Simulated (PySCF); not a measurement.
C4H9FGe.
Geometry (PBE0-D3(BJ)/def2-SVP, Å), atoms numbered from 1 in this order:
```
atom  x, y, z in Å
C1    -1.5509    1.3382   -0.4388
C2    -0.9340    0.2033   -0.0897
C3    -1.4322   -1.1624   -0.4572
Ge4    0.7082    0.3453    0.9374
C5     2.2672   -0.2948   -0.0223
F6     0.9371    2.0658    1.1919
H7    -2.4755    1.3248   -1.0296
H8    -1.1566    2.3157   -0.1452
H9    -2.3591   -1.1096   -1.0494
H10   -1.6390   -1.7697    0.4407
H11   -0.6853   -1.7204   -1.0472
H12    0.5909   -0.2745    2.3451
H13    3.1804   -0.1205    0.5642
H14    2.1763   -1.3745   -0.2150
H15    2.3532    0.2296   -0.9846
```

The closed-shell ground state was solved at several levels (PySCF, density fitting, gas phase). Relativistic effects, spin–orbit coupling among them, are left out although an element past zinc is present.

```tsv
level	basis functions	HOMO (eV)	LUMO (eV)	gap (eV)	dipole (D)
PBE/pcSseg-2	369	-6.49	-1.23	5.26	2.67
B3LYP/def2-SVPD	213	-7.41	-0.46	6.95	2.78
B3LYP/pcJ-1 (pcSseg-1 on Ge)	266	-7.37	-0.33	7.04	2.64
```

(1) What might PBE0/pcSseg-1 (171 basis functions) give for the same quantities?

(2) Over all these levels, which gives the widest orbital gap and which the narrowest?

(3) How far do the dipole and the HOMO energy spread over the levels?

## Answers

(1) HOMO -7.61 eV, LUMO -0.13 eV, gap 7.48 eV, dipole 2.67 D.

(2) PBE0/pcSseg-1 (global hybrid, 25 % exact exchange) has the widest, 7.48 eV, and PBE/pcSseg-2 (GGA) the narrowest, 5.26 eV. Functional and basis both differ between the two, so the spread mixes both effects.

(3) The dipole runs from 2.64 to 2.78 D (mean 2.69 D) and the HOMO from -7.61 to -6.49 eV.

One conformer stands for the species.

Cost: 4 timed runs behind this (inputs of 15 atoms) needed 18 s to 2 min of wall time each, on one thread of Arm Neoverse V2. Of these: PBE0/pcSseg-1 NMR shielding, 18 s; PBE/pcSseg-2 NMR shielding, 79 s; TDDFT B3LYP/def2-SVPD, 2 min. This isn't a like-for-like benchmark. The hosts were shared with other jobs.
